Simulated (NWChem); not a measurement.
System: CH7GaO; SMILES of its parts CO.[GaH3]

The following NWChem deck was run.

```
start job
memory heap 200 mb stack 900 mb global 1100 mb
geometry units angstroms noautoz
  Ga    -0.005861    -0.881534     0.059920
  H     -1.117132    -1.050563    -1.053263
  H      1.447416    -1.473848    -0.166709
  H     -0.476641    -0.621488     1.558131
  C     -0.400910     2.200501    -0.062908
  O      0.560064     1.174003    -0.380152
  H     -0.652396     2.189936     1.002543
  H     -1.290337     1.971080    -0.649987
  H     -0.008908     3.179042    -0.356742
  H      1.384357     1.338566     0.106464
end
basis spherical
  Ga library def2-svp
  H library def2-svp
  C library def2-svp
  O library def2-svp
end
dft
  xc xpbe96 cpbe96
  iterations 150
  mulliken
end
task dft energy
```

The geometry was optimised at B3LYP/6-31G* (spherical d).

Give the results of this calculation. (PBE/def2-SVP.) Quantities: energy (Ha); highest occupied level (eV); orbital gap (eV); dipole (D).


```
Property                       Result
---------------------------  --------
energy (Ha)                  -2041.58
highest occupied level (eV)     -6.31
orbital gap (eV)                 5.41
dipole (D)                       4.29
```
